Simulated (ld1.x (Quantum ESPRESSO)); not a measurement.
Reading a pseudo-wave (Ac)

Columns: radius, all-electron u(r) and pseudo u(r) of the 6p shell (level -20.25 eV) of actinium in the configuration [Xe] 4f14 5d10 6s2 6p6 6d1 7s2 7p0; LDA (PZ), scalar-relativistic, TM semilocal scheme, ld1.x (Quantum ESPRESSO) 7.5.

```tsv
r (bohr)	all-electron	pseudo
0.163	-0.0680	0.0085
0.325	0.2501	0.0345
0.488	-0.2369	0.0806
0.650	-0.4454	0.1497
0.813	-0.2737	0.2460
0.975	0.0514	0.3683
1.138	0.3692	0.5102
1.300	0.6077	0.6505
1.463	0.7573	0.7642
1.625	0.8284	0.8287
1.788	0.8408	0.8408
1.950	0.8130	0.8130
2.113	0.7599	0.7599
2.275	0.6934	0.6934
2.438	0.6210	0.6210
2.600	0.5488	0.5488
2.763	0.4794	0.4794
2.925	0.4156	0.4156
3.088	0.3575	0.3575
3.250	0.3061	0.3061
3.413	0.2606	0.2606
3.575	0.2213	0.2213
3.738	0.1871	0.1871
3.900	0.1579	0.1579
4.063	0.1328	0.1328
4.225	0.1116	0.1116
```

Task: How many radial nodes do the two functions have?

Result: The all-electron 6p function has n − l − 1 = 4 (the table is too coarse to show those close to the nucleus); the pseudo-wave has 0, since the states of the same l below it are removed with the core.

Task: At about which radius was the pseudo-wave matched?

Result: 1.80 bohr. The columns agree to 0.0005 from 1.62 bohr on; several derivatives are matched, so the curves merge somewhat inside the radius.

Task: Is the pseudo-wave norm-conserving?

Result: Yes: the TM semilocal scheme keeps the norm inside the radius equal to the all-electron one, which fixes the energy derivative of the logarithmic derivative at the level.

Time and hardware: the calculation behind this needed 2.7 s on one thread (processor not recorded).
